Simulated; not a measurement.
V, configuration [Ar] 3d3 4s1 4p1 (not the ground configuration). All-electron calculation, Dirac Kohn-Sham, PBE, spin-unpolarised, spherical densities, point nucleus; open shells are shared between the two j in proportion to 2j + 1. Program: a radial shooting solver on a logarithmic mesh with Libxc functionals.

Normalised radial functions P(r) = r R(r) (large component), r in bohr:

```
   r/bohr * 4s1/2, o 4p1/2, + 4p3/2 (the largest magnitude, 0.567, reaches the edge; | marks zero, & curves that meet)
 0.005855                             & *
 0.008947                             & *
  0.01367                             &  *
  0.02073                             &   *
  0.03167                             |&  *
  0.04839                             | & *
  0.07395                             |* &
   0.1121                          *  |    &
   0.1713                      *      |    &
   0.2617                      *      |  &
      0.4                          o+ | *
   0.6063                     &       |           *
   0.9265                     &       |        *
    1.416                    *        |  &
    2.163   *                         |               &
    3.306  *                          |                       &
    5.011              *              |                   &
    7.657                         *   |         &
     11.7                             * &
```

4s1/2: eigenvalue -5.532 eV, 3 radial nodes at r = 0.0867, 0.369, 1.17 bohr, <r> = 3.28 bohr, 90 % of the charge inside 4.95 bohr. 4p1/2: eigenvalue -2.122 eV, 2 radial nodes at r = 0.338, 1.29 bohr, <r> = 4.45 bohr, 90 % of the charge inside 6.93 bohr. 4p3/2: eigenvalue -2.087 eV, 2 radial nodes at r = 0.341, 1.30 bohr, <r> = 4.49 bohr, 90 % of the charge inside 6.98 bohr.

Time and hardware: the calculation behind this needed 0.13 s on one thread (processor not recorded).
